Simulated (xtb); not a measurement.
C4H7ClSi, SMILES [SiH3][C@@H]1C=C(Cl)C1. All values are semi-empirical tight-binding results from xtb (GFN2-xTB unless named), good for trends rather than for accurate numbers. Geometry: GFN2-xTB. The structure was generated by enumeration; whether it is a known compound was not checked.

* **orbital gap**: 4.45 eV
* **dipole moment**: 1.98 D
* **zero-point energy**: 56.5 kcal/mol
* **G − E(el) at 298.15 K (modified RRHO)**: 36.4 kcal/mol
* **static polarisability (D4 model)**: 85.5 bohr³
* **solvation energy, GFN2-xTB/ALPB(water)**: -1.2 kcal/mol
* **solvation energy, GFN2-xTB/ALPB(dmso)**: -5.3 kcal/mol
